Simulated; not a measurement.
The numbers below are computed, except where a source is named.
Species: the indium ion In3+. Configuration: [Kr] 4d8 5s2 (not the ground configuration). Code: a radial shooting solver on a logarithmic mesh with Libxc functionals. Model: Dirac Kohn-Sham, PBE, spin-unpolarised, spherical densities, point nucleus; open shells fill j = l - 1/2 first.

X-ray form factor f0, the Fourier transform of the density (f0(0) = 46):

sin(theta)/lambda (1/angstrom)  f0 (electrons)
0.05                                    45.440
0.1                                     43.883
0.15                                    41.634
0.2                                     39.037
0.25                                    36.368
0.3                                     33.797
0.4                                     29.230
0.5                                     25.544
0.6                                     22.681
0.8                                     18.752
1                                       16.008
1.25                                    13.069
1.5                                     10.511
2                                        7.120

Cost: the calculation behind this took 0.17 s of wall time on one thread (processor not recorded).
